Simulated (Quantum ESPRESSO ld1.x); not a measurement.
Species: Cd I. Configuration: [Kr] 4d7 5s2 5p3 (not the ground configuration).

All-electron calculation, Dirac Kohn-Sham, LDA (Slater exchange, VWN5 correlation), spin-unpolarised, spherical densities, point nucleus; open shells are shared between the two j in proportion to 2j + 1. Program: ld1.x of Quantum ESPRESSO 7.5.

Energy parts (hartree):
| part | energy |
|---|---|
| total | -5589.17 |
| kinetic | 5859.83 |
| electron-nucleus | -13534.26 |
| Hartree | 2233.83 |
| exchange-correlation | -148.57 |

Orbitals (lengths in bohr, moments of r in powers of bohr; r(max) is where P^2 peaks; r(90%) holds 90 % of the orbital's charge):
[
 {"orbital": "1s1/2", "occ.": "2", "eigenvalue (hartree)": "-973.788", "r(max)": "0.01970", "r(90%)": "0.0546"},
 {"orbital": "2s1/2", "occ.": "2", "eigenvalue (hartree)": "-145.257", "r(max)": "0.1115", "r(90%)": "0.204"},
 {"orbital": "2p1/2", "occ.": "2", "eigenvalue (hartree)": "-135.357", "r(max)": "0.08598", "r(90%)": "0.182"},
 {"orbital": "2p3/2", "occ.": "4", "eigenvalue (hartree)": "-128.296", "r(max)": "0.09033", "r(90%)": "0.189"},
 {"orbital": "3s1/2", "occ.": "2", "eigenvalue (hartree)": "-27.6891", "r(max)": "0.3244", "r(90%)": "0.528"},
 {"orbital": "3p1/2", "occ.": "2", "eigenvalue (hartree)": "-23.7187", "r(max)": "0.3106", "r(90%)": "0.527"},
 {"orbital": "3p3/2", "occ.": "4", "eigenvalue (hartree)": "-22.4565", "r(max)": "0.3207", "r(90%)": "0.543"},
 {"orbital": "3d3/2", "occ.": "4", "eigenvalue (hartree)": "-15.4071", "r(max)": "0.2636", "r(90%)": "0.526"},
 {"orbital": "3d5/2", "occ.": "6", "eigenvalue (hartree)": "-15.1501", "r(max)": "0.2665", "r(90%)": "0.531"},
 {"orbital": "4s1/2", "occ.": "2", "eigenvalue (hartree)": "-4.59030", "r(max)": "0.7913", "r(90%)": "1.26"},
 {"orbital": "4p1/2", "occ.": "2", "eigenvalue (hartree)": "-3.29436", "r(max)": "0.8216", "r(90%)": "1.35"},
 {"orbital": "4p3/2", "occ.": "4", "eigenvalue (hartree)": "-3.06768", "r(max)": "0.8458", "r(90%)": "1.39"},
 {"orbital": "4d3/2", "occ.": "2.8", "eigenvalue (hartree)": "-1.04137", "r(max)": "0.9440", "r(90%)": "1.77"},
 {"orbital": "4d5/2", "occ.": "4.2", "eigenvalue (hartree)": "-1.01017", "r(max)": "0.9532", "r(90%)": "1.80"},
 {"orbital": "5s1/2", "occ.": "2", "eigenvalue (hartree)": "-0.44087", "r(max)": "2.041", "r(90%)": "3.50"},
 {"orbital": "5p1/2", "occ.": "1", "eigenvalue (hartree)": "-0.19095", "r(max)": "2.428", "r(90%)": "4.52"},
 {"orbital": "5p3/2", "occ.": "2", "eigenvalue (hartree)": "-0.17221", "r(max)": "2.524", "r(90%)": "4.72"}
]

The highest occupied level is 5p3/2 at -4.686 eV. Summed over all electrons, <r^2> = 66.93 bohr^2, which gives a Langevin (diamagnetic) susceptibility term of -53 x 10^-6 cm^3/mol.

The run behind this took 1.6 s of wall time on one thread (processor not recorded).
